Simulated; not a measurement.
Reaction (redistribution): `[GeH3][Br]` + `F[C@H]1[CH2][Ge@@H]1[F]` → `[F][GeH2][Br]` + `[F][GeH]1[CH2][CH2]1`

Calculated with an electronic-structure code (gas phase, PBE0-D4/def2-TZVP geometries, no zero-point term in ΔE). CCSD(T)/CBS adds triple-zeta CCSD(T) − MP2 to the extrapolated MP2 energy (def2 sets, frozen cores). DFT in def2-TZVPP. For Br, Ge outer-core shells are correlated without core-valence functions, which leaves a few kJ/mol of doubt a bond. Scalar relativity is left out up to krypton.

```json
{"level": "PBE0-D4", "ΔE (kcal/mol)": "-35.7"}
{"level": "ωB97X-V", "ΔE (kcal/mol)": "-36.7"}
{"level": "ωB97M-V", "ΔE (kcal/mol)": "-36.9"}
{"level": "B2PLYP", "ΔE (kcal/mol)": "-38.1"}
{"level": "HF/def2-QZVPP", "ΔE (kcal/mol)": "-39.2"}
{"level": "SCS-MP2/def2-QZVPP", "ΔE (kcal/mol)": "-40.6"}
{"level": "HF/CBS(def2)", "ΔE (kcal/mol)": "-39.3"}
{"level": "MP2/CBS(def2)", "ΔE (kcal/mol)": "-41.2"}
```

(1) What does CCSD(T)/CBS give? (An estimate is asked.)

Largest T1 diagnostic among the species: 0.012.

## Answers

(1) Computed: -38.5 kcal/mol. The listed levels differ from it by 2.8, 1.8, 1.6, 0.4, -0.7, -2.1, -0.8, -2.7 kcal/mol.

From PBE to PBE0 (25 % exact exchange), in def2-TZVPP and without D4, ΔE moves by −1.3 kcal/mol.

CCSD(T)/CBS has its own doubt, a few kJ/mol and more with outer-core shells, so smaller differences from it don't rank the levels.

Wall-clock times of runs on species here (5 to 9 atoms): PBE0-D4/def2-TZVPP single point (4 runs), 0.85 to 2.7 s each; PBE0-D4/def2-TZVP vibrational analysis (2 runs), 21 to 77 s each. They ran on 2 to 4 threads of various Arm Neoverse and Intel Xeon processors (where recorded). Some hosts were shared with other jobs. The program was a development build.
